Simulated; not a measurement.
Isoelectronic series with 17 electrons, all held in the configuration [Ne] 3s2 3p5, which need not be the ground one along the series. Method: scalar-relativistic Kohn-Sham, BLYP, spin-polarised, spherical densities, point nucleus; open shells are filled with parallel spins first (spin-orbit coupling, left out, can overturn this in heavy ions); computed with a radial shooting solver on a logarithmic mesh with Libxc functionals. Total energies (hartree) and orbital eigenvalues (hartree):

ion,E (hartree),3p down,3p up,3s down,3s up
Cl,-461.63719,-0.29411,-0.32493,-0.73591,-0.77086
Ti5+,-846.83644,-4.01463,-4.07757,-4.92569,-4.99103
Co10+,-1355.24023,-10.67825,-10.77043,-12.09665,-12.19041
Ge15+,-1988.48284,-20.20045,-20.32093,-22.18473,-22.30602
Rb20+,-2748.89076,-32.58243,-32.73082,-35.22175,-35.37019
Mo25+,-3639.37822,-47.84659,-48.02275,-51.26943,-51.44495
Ag30+,-4663.47614,-66.02659,-66.23051,-70.41100,-70.61371
Te35+,-5825.39943,-87.16471,-87.39648,-92.75062,-92.98076
La40+,-7130.1428,-111.3111,-111.5708,-118.4154,-118.6733
Sm45+,-8583.6083,-138.5234,-138.8115,-147.5587,-147.8449
Ho50+,-10192.7742,-168.8674,-169.1840,-180.3655,-180.6804
Hf55+,-11965.9202,-202.4168,-202.7622,-217.0585,-217.4028
Ir60+,-13912.9312,-239.2537,-239.6284,-257.9078,-258.2821
Pb65+,-16045.7173,-279.4693,-279.8738,-303.2433,-303.6482
Fr70+,-18378.8062,-323.1642,-323.5990,-353.4726,-353.9090
U75+,-20930.2054,-370.4492,-370.9150,-409.1073,-409.5758
Bk80+,-23722.7024,-421.4457,-421.9432,-470.8017,-471.3030
No85+,-26785.9128,-476.2862,-476.8163,-539.4145,-539.9491
Bh90+,-30159.6881,-535.1143,-535.6782,-616.1099,-616.6780
Cn95+,-33900.1955,-598.0846,-598.6835,-702.5377,-703.1386
Ts100+,-38091.8215,-665.3598,-665.9956,-801.1820,-801.8141

Time and hardware: 21 timed runs behind this took 0.09 to 0.12 s of wall time each (median 0.1 s), on one thread (processor not recorded).
